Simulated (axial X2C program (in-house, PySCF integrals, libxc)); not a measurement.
**LvO: from the spin-free to the two-component result**

All values were computed with an axial X2C code built on PySCF integrals. Spin-free means the one-electron spin-free X2C Hamiltonian; two-component (2c) means X2C with spin–orbit coupling and atomic mean-field two-electron Coulomb and Gaunt terms, so the difference of the two also holds small scalar two-electron terms. Basis: Lv dyall-cv3z [14s16p11d8f1g], O dyall-av3z [7s6p3d2f] (cores contracted in-house); Gaussian nuclei, density fitting, unrestricted open shells. Masses: Lv 293 u (mass number), O 15.995 u.

Spin-free state: M_S = 1, Λ = 0 (beyond evenly filled blocks: π+α, π-α); fragments Lv + O.

| level | Re (Å) | ωe (cm⁻¹) | De (eV) | μ (D) |
| --- | --- | --- | --- | --- |
| PBE0 | 2.019 | 710.2 | 3.175 | -4.29 |

Dipoles are positive if O is the positive end.

Two-component determinant lowest at the distance of the search:

Ω = 0 (closed shell); fragments Lv + O.

```
level  Re (Å)  ωe (cm⁻¹)  De (eV)  μ (D)
 PBE0   2.101      618.7    2.622  -6.65
```

Task: From the two tables, how do the constants change at the PBE0 level (2c against spin-free)?

Result: At the PBE0 level Re rises by 0.082 Å and ωe decreases by 91.5 cm⁻¹; De is not compared, since the atomic limits differ or miss part of their spin–orbit lowering.

The state is one determinant whose occupation by symmetry is held fixed; it was picked as the lowest of a PBE0 search that is not exhaustive. Closed shells are restricted here (equal orbitals for both partners); the stretched side of such a curve lies too high. De is counted from the lowest determinant-based energies of the atoms at the same level, without counterpoise correction. The 2c atoms are single determinants rather than J levels; their spin–orbit lowering is only partly caught, and De is too large by that part. This holds for PBE0. Other states lie close and PBE0, whose exact exchange favours high spin, may order them wrongly; the determinant shown need not be the ground state. The nearest other spin-free determinant of the search, M_S = 0, Λ = 2, lies 0.68 eV up at the distance of the search. Without a current term, density functionals place determinants with orbital angular momentum somewhat too high. The 2c closed shell (π1/2)² is the Ω = 0⁺ component of the spin-free π² triplet, mixed with the ¹Σ⁺ state; no single spin-free determinant represents it.

Time and hardware: of two timed runs behind this (inputs of 2 atoms), the shorter took 11 s of wall time and the longer 14 s, on one thread of Intel Xeon at 2.3 GHz. The hosts were shared, so the times are rough.
